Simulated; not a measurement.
At LXXVIII, 8 electrons, occupied as [He] 2s2 2p4 (the NIST ground configuration). Method: Dirac Kohn-Sham, exchange-only PBE, spin-unpolarised, spherical densities, finite nucleus; open shells fill j = l - 1/2 first; Fermi nuclear charge, rms radius 5.5391 fm; computed with a radial shooting solver on a logarithmic mesh with Libxc functionals.

Radial electron density D(r) = 4 pi r^2 rho(r):

| r (bohr) | D(r) (e/bohr) |
|---|---|
| 0.001142 | 17.65 |
| 0.001257 | 20.13 |
| 0.001373 | 22.67 |
| 0.001511 | 25.76 |
| 0.001663 | 29.19 |
| 0.001816 | 32.66 |
| 0.001999 | 36.81 |
| 0.0022 | 41.36 |
| 0.002403 | 45.88 |
| 0.002645 | 51.19 |
| 0.002911 | 56.87 |
| 0.003205 | 62.90 |
| 0.0035 | 68.68 |
| 0.003852 | 75.19 |
| 0.00424 | 81.83 |
| 0.00463 | 87.92 |
| 0.005097 | 94.42 |
| 0.00561 | 100.6 |
| 0.006127 | 105.9 |
| 0.006744 | 110.9 |
| 0.007423 | 115.1 |
| 0.008171 | 118.1 |
| 0.008923 | 119.7 |
| 0.009822 | 120.1 |
| 0.01081 | 119.0 |
| 0.01181 | 116.8 |
| 0.013 | 113.0 |
| 0.01431 | 108.2 |
| 0.01562 | 103.1 |
| 0.0172 | 97.36 |
| 0.01893 | 91.95 |
| 0.02083 | 87.43 |
| 0.02275 | 84.54 |
| 0.02504 | 83.11 |
| 0.02757 | 83.62 |
| 0.0301 | 85.67 |
| 0.03314 | 89.21 |
| 0.03648 | 93.32 |
| 0.03983 | 96.74 |
| 0.04384 | 99.03 |
| 0.04826 | 98.85 |
| 0.05312 | 95.46 |
| 0.05801 | 89.32 |
| 0.06386 | 79.56 |
| 0.07029 | 67.39 |
| 0.07676 | 55.14 |
| 0.08449 | 41.79 |
| 0.093 | 29.65 |
| 0.1016 | 20.31 |
| 0.1118 | 12.47 |
| 0.1231 | 7.026 |
| 0.1355 | 3.603 |
| 0.1479 | 1.785 |
| 0.1628 | 0.7451 |
| 0.1792 | 0.2751 |
| 0.1957 | 0.09812 |
| 0.2154 | 0.02770 |

D(r) has 2 maxima, at r = 0.00959, 0.0456 bohr, and minima at 0.0257 bohr, inside which lie 2.33 electrons.

The run behind this took 0.03 s (wall time) on one thread (processor not recorded).
